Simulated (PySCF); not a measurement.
BrH₃SiZn, SMILES [SiH3][Zn][Br]. Atoms are numbered in the order given.

```xyz
6

Zn     0.0000     0.0000     0.4595
Br     0.0000     0.0000    -1.8042
Si     0.0000     0.0000     2.8087
H      1.2186    -0.7036     3.3469
H     -1.2186    -0.7036     3.3469
H      0.0000     1.4071     3.3469
```
Charge 0, spin multiplicity 1.

The structure is a stationary point at PBE-D3(BJ)/def2-SVP. The structure was generated by enumeration; whether it is a known compound was not checked.

All values below come from PBE/def2-TZVPD (PySCF).

Mulliken values depend strongly on the basis, most of all with diffuse functions as here. Atomic charges (e):

| atom | IAO | meta-Löwdin | Mulliken |
|---|---|---|---|
| Zn1 | 1.07 | 0.97 | -0.09 |
| Br2 | -0.70 | -0.64 | -0.11 |
| Si3 | -0.15 | -0.19 | 0.31 |
| H4 | -0.07 | -0.05 | -0.04 |
| H5 | -0.07 | -0.05 | -0.04 |
| H6 | -0.07 | -0.05 | -0.04 |
